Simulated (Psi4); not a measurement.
Someone meant to run CCSD/STO-3G run with Psi4 on CH$_{3}$N$_{2}$S, charge -1, singlet, geometry from GFN2-xTB (a state made from the parent by changing its charge) (a gas-phase anion, which may not be bound at this level).

Input for Psi4:
```
memory 20 MB

molecule mol {
-1 1
N     0.915938   -1.019820    0.875648
C     0.032541   -0.309815    0.269274
N    -1.306982   -0.640045    0.523383
S     0.251260    1.008740   -0.793753
H     1.858249   -0.677639    0.693336
H    -1.419862   -1.594273    0.841092
H    -1.916481   -0.389977   -0.243255
}

set {
  basis sto-3g
  reference rhf
}

energy('ccsd')
print_variables()
```

The log (banner, timings and long lists left out):

```
Traceback (most recent call last):
  File "psi4", line 357, in <module>
  File "site-packages/psi4/driver/inputparser.py", line 702, in process_input
  File "__init__.py", line 208, in sub
  File "site-packages/psi4/driver/inputparser.py", line 258, in process_memory_command
  File "site-packages/psi4/driver/p4util/util.py", line 215, in set_memory
psi4.driver.p4util.exceptions.ValidationError: set_memory(): Requested 19.1 MiB (20.0 MB); minimum 250 MiB (263 MB). Please, sir, I want some more.
```

Diagnose this run.

The memory is far too small. The program stops before any SCF cycle: `psi4.driver.p4util.exceptions.ValidationError: set_memory(): Requested 19.1 MiB (20.0 MB); minimum 250 MiB (263 MB). Please, sir, I want some more.`. Mend: memory 2 GB.
```diff
-memory 20 MB
+memory 2 GB
```
The mended run converges to -539.80690 Eh.
